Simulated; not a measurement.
Question: Charge is removed step by step from the 6p down level of neutral meitnerium, starting from [Hg] 5f14 6p(up 3, down 3) 6d7 7s2. Method: scalar-relativistic Kohn-Sham, PBE, spin-polarised, spherical densities, point nucleus; open shells are filled with parallel spins first (spin-orbit coupling, left out, can overturn this in heavy ions); computed with a radial shooting solver on a logarithmic mesh with Libxc functionals. At the starting occupation the eigenvalue is -49.761 eV. Estimate the energy to remove one whole electron from this level, the eigenvalue at the end, and how far E(n) bends from a straight line.

Answer: Delta-SCF 55.195 eV; final eigenvalue -61.128 eV; the deviation from the straight line is -1.422 eV at 0.5 electron removed, the largest on the grid computed. Slater's transition state (half an electron removed) gives 55.225 eV. Integrating minus the eigenvalue over the occupation (Janak's theorem) gives 55.298 eV. In this scalar-relativistic scheme the density is built from large components alone, so the theorem holds only approximately. The mean slope of the eigenvalue, de/dn, is 11.4 eV per electron.

Run times: 11 timed runs behind this took 0.37 to 0.55 s of wall time each (median 0.44 s), on one thread (processor not recorded).
